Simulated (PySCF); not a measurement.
B(H)3(OMe2) (C₂H₉BO), SMILES B.COC (of its parts, which are bonded in the computed structure), neutral, multiplicity 1.

Geometry: r2SCAN-D4/def2-SVP. The structure was generated by enumeration; whether it is a known compound was not checked.

Calculation: HF/def2-TZVP (PySCF).

The molecule is in vacuum.

Computed frontier levels, gap, dipole moment and polarisability:
```yaml
highest_occupied_level: -11.30 eV
lowest_empty_level: 3.35 eV
orbital_gap: 14.64 eV
dipole_moment: 4.87 D
quadrupole, principal values (traceless, Buckingham form, about the centre of nuclear charge): -5.84, -0.61, 6.45 D·Å
mean_static_polarisability: 45.5 bohr³ (6.74 Å³)
polarisability_principal_values: 41.6, 47.1, 47.7 bohr³
```
